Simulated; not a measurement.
The gradient vanishes at this geometry of SnHF.

```xyz
3

Sn     0.0000     0.0000     0.0321
H      0.0000     0.0000     1.9980
F      0.0000     0.0000    -2.0302
```
Charge 0, spin multiplicity 1.

Task: Minimum or saddle, according to frozen-core CCSD(T)/def2-TZVP with def2 ECPs, restricted?

Result: Saddle of order 2, 1036i, 1036i cm⁻¹. Vibrational wavenumbers (cm⁻¹): 1036i, 1036i, 438, 1280. The lowest imaginary mode moves mainly H2. Stepping along it and relaxing lowers the energy by 2.58 eV: the bonds are kept, in a shape that is bent, 93° (that point against this one: H–Sn 1.77 against 1.97 Å; F–Sn 1.94 against 2.06 Å; sorted bond angles differing by up to 87°), and the point group is then Cs (minimum). Frozen orbitals beyond the core potentials: 5. At the first point: The log notes that the restricted HF determinant, a minimum among restricted ones, is lowered by spin polarisation, as is common in HF with low-lying triplets, stretched bonds or diradicals.
